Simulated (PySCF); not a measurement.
Single conformer, isolated molecule, equivalent nuclei averaged, relativity neglected. GFN2-xTB structure; shielding tensors at PBE0/pcSseg-1 (GIAO); PySCF.

References, each an isolated molecule treated in the same way: 1H, 13C against TMS. Shifts are as computed. Against solution values, carbons near 30 ppm lie about +3 ppm off and those near 130 ppm about +5 ppm; carbons on Cl a further +6 ppm. Of 1211 compounds with measured shifts, 218 miss one by over three times the rms of a fit or turn the order of signals round; such compounds aren't used in these exercises. Carbons bonded to Cl come out too deshielded.

Q: Order these molecules by the shift of their most shielded carbon-bound hydrogen, lowest δ first.
A. CN(C)/C([SiH3])=P/P
B. C=C[C@@H]1C[C@@]1(C)C(=O)Cl
C. C=CCF
D. C=C(C)F
E. c1ccc(-c2occp2)cc1

A: B (0.90 ppm, hydrogen on a three-membered-ring carbon), D (2.00 ppm, hydrogen on an allylic methyl carbon), A (3.29 ppm, hydrogen on a methyl carbon bonded to N), C (5.31 ppm, hydrogen on an allylic sp3 CH2 bonded to F), E (7.44 ppm, hydrogen on an aromatic CH).

Q: Order these molecules by the shift of their most deshielded carbon, lowest δ first.
A. c1ccc(-c2occp2)cc1
B. C=C(C)F
C. CN(C)/C([SiH3])=P/P
D. C=CCF

A: D (141.9 ppm, alkene CH), B (175.0 ppm, fully substituted alkene carbon), A (205.5 ppm, substituted aromatic carbon next to the ring oxygen), C (212.5 ppm, carbon double-bonded to a heavier main-group atom).

Q: How many 13C and 1H signals does each give (equivalence by symmetry and fast rotation, but not about amide C–N or C=N bonds)? `C=C[C@@H]1C[C@@]1(C)C(=O)Cl`, `CN(C)/C([SiH3])=P/P`, `C=CCF`, `C=C(C)F`, `c1ccc(-c2occp2)cc1`

A: C=C[C@@H]1C[C@@]1(C)C(=O)Cl: 7 C, 7 H; CN(C)/C([SiH3])=P/P: 2 C, 3 H; C=CCF: 3 C, 4 H; C=C(C)F: 3 C, 3 H; c1ccc(-c2occp2)cc1: 7 C, 5 H.

Cost: 5 timed runs behind this (PBE0/pcSseg-1 NMR shielding; inputs of 9 to 18 atoms) took 7.7 s to 2.2 min of wall time each (median 48 s), on one thread of Arm Neoverse V1 (where recorded). Some hosts were shared with other jobs.
